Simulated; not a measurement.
Frontier orbitals of `C[O][Zr]([NH2])([NH2])[NH2]`.

Cartesian coordinates in Å:
```
C 2.1176 1.1607 1.3064
O 1.0504 0.5746 0.6456
Zr -0.4379 -0.2403 -0.2708
N -2.0768 0.9894 -0.2843
N -0.9998 -1.9968 0.6222
N 0.0236 -0.6660 -2.2212
H 1.7788 1.9952 1.9314
H 2.8536 1.5479 0.5921
H 2.6221 0.4340 1.9539
H -3.0171 0.7017 -0.0517
H -2.0673 1.9943 -0.3949
H -1.0186 -2.1807 1.6162
H -1.1786 -2.8625 0.1329
H -0.5634 -0.4491 -3.0145
H 0.9134 -1.0025 -2.5634
```

The species carries charge 0 and has multiplicity 1. Correlated methods include outer-core shells of Zr, which these sets cover unevenly. Zr takes the def2 core potential. The geometry is a stationary point of PBE0-D4/def2-TZVP. It is one conformer, not always the lowest. Basis def2-TZVPP.

Orbital energies of one run (eV). Highest occupied ones, from the top: -8.13, -8.46, -8.46, -9.57, -9.57, -11.40, -11.40, -11.48, -13.92, -13.92, -13.94, -14.27, -14.27, -14.29. Empty: 0.57, 1.24, 1.24, 1.41, 1.70, 1.70.

(1) Which functional gave them?
A. B97M-V
B. CAM-B3LYP
C. B3LYP
D. HSE06 (plane-wave form)

## Answers

(1) B. HOMO energies: CAM-B3LYP -8.13, B97M-V -5.69, HSE06 -6.30, B3LYP -6.47 eV.

B3LYP here is the variant with VWN-RPA as its local correlation; programs differ in this.

Wall times of runs on this molecule (15 atoms): PBE0-D4/def2-TZVPP single point, 5.5 s; B97M-V/def2-TZVPP single point, 18 s; PBE0-D4/def2-TZVP relaxation, 3.6 min; PBE0-D4/def2-TZVP vibrational analysis, 5.7 min. They ran on 4 threads of Arm Neoverse V2. The hosts were shared, and the program was a development build.
